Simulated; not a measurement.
Basis-set extrapolation for C2H7AlOSi (`O[SiH]1C[CH2][AlH]1`) (PBE0-D4/def2-TZVP geometry, frozen core). Multiplicity 1, RHF reference.

```tsv
	def2-TZVPP	def2-QZVPP
HF	-685.613361	-685.636546
MP2 correlation	-0.780235	-0.836450
CCSD(T) correlation	-0.859447	not run
```

Energies in hartree. Use E(X) = E(∞) + A·exp(−7.88·√X) for Hartree–Fock and E(X) = E(∞) + B·X^(−2.97) for correlation, with X = 3 and 4, and add CCSD(T) minus MP2 of the smaller set to the MP2 limit.

What is the CCSD(T) energy at the basis-set limit?

HF limit: -685.636546 + (-0.023185) × 0.13774 = -685.63974. MP2 limit: -0.836450 + (-0.056215) × 0.74074 = -0.87809. Higher-order term: -0.859447 − (-0.780235) = -0.07921. Total: -686.59704 hartree, 3.38 eV below CCSD(T)/def2-TZVPP.

Wall-clock time of a run on this molecule: PBE0-D4/def2-TZVP vibrational analysis, 3.5 min. It ran on 4 threads (processor not recorded). Development build of the program.
